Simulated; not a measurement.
Au, charge +3, closed-shell singlet (an excited state made from the parent by changing its charge; the free 5d⁸ ion's ground state is a triplet) (core potentials on Au).

Here is a job for the program.
Input:
```yaml
crystal:
  periodic: [false, false, false]
  atoms:
    - {symbol: Au, position_ang: [0.00000000, 0.00000000, 0.00000000]}
basis:
  gaussian:
    orbitals: def2-SVP
hamiltonian:
  xc: cam_b3lyp
total_charge: 3
```

What is the computed total energy (CAM-B3LYP/def2-SVP)?

-133.2539 Eh

Give the number of basis functions at the level CAM-B3LYP/def2-SVP.

32
